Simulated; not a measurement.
Pulling on the Ge1–S2 bond in GeS (multiplicity 1 held). Energies count from the point at 2.028 Å.


R- and RO- levels are restricted; in cc, def2 and unpolarised 6-31G sets they are followed outwards from rest. Unrestricted levels (U-) break spin symmetry where that is lower. Active spaces are followed from rest. Of the coupled-cluster curves, these end over 12 kcal/mol above U-CCSD(T), on another limit or by the restricted method's failure: R-CCSDT(Q)/def2-SVP. Levels need not reach the same state.

Cores are frozen in the correlated methods. Filled d and f shells under p-block atoms count as core.

The values were computed with Gaussian orbitals. Each number belongs to the level named beside it.

Energies in kcal/mol.

```csv
R (Å),U-MP2/def2-SVP,U-CCSD/def2-SVP,R-CCSDT(Q)/def2-SVP,"FIC-MRCISD+Q on CASSCF(10,8)/def2-SVP"
1.623,103.6,102.5,105.7,106.3
1.826,18.7,18.0,19.9,20.2
2.028,0.0,0.0,0.0,0.0
2.231,22.9,11.1,7.9,8.0
2.434,51.4,32.5,25.4,26.0
2.738,78.9,64.6,47.2,55.4
3.043,101.9,87.1,-74.6,79.3
3.550,115.4,105.6,160.2,103.3
4.057,118.5,109.2,168.6,113.0
4.666,120.3,110.9,172.7,117.0
5.477,121.2,111.8,173.8,117.9
6.491,121.4,112.0,174.0,118.2
8.114,121.5,112.1,174.1,118.2
```

Doubts at one or more of the structures used: a spin-contaminated determinant (U-MP2/def2-SVP, U-CCSD/def2-SVP); T1 above 0.05 (U-CCSD/def2-SVP, R-CCSDT(Q)/def2-SVP); the program's own flag: large difference (U-CCSD/def2-SVP); a restricted determinant that unrestricted orbitals would lower (R-CCSDT(Q)/def2-SVP).
